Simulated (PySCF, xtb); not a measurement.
Ga(Cl)2(OH)(NH3) (Cl2GaH4NO), SMILES N.[OH][Ga]([Cl])[Cl] (of its parts, which are bonded in the computed structure), neutral, multiplicity 1. One conformer was computed; it need not be the lowest.

Harmonic wavenumbers (cm⁻¹) from xtb with GFN2-xTB at its own minimum, in rising order: 44, 75, 96, 116, 149, 165, 186, 281, 331, 383, 429, 440, 493, 572, 1190, 1461, 1470, 3356, 3372, 3387, 3678.

Problem. What does PySCF with B3LYP-D3(BJ)/def2-SVP give at its own minimum? (The exact figures need the calculation; the answer reports its results.)

Solution. 104, 117, 130, 148, 159, 181, 216, 373, 405, 414, 654, 655, 689, 808, 1191, 1609, 1613, 3448, 3573, 3582, 3868. Paired by order, the mean absolute difference is 108 cm⁻¹ and the zero-point energies are 31.0 and 34.2 kcal/mol.
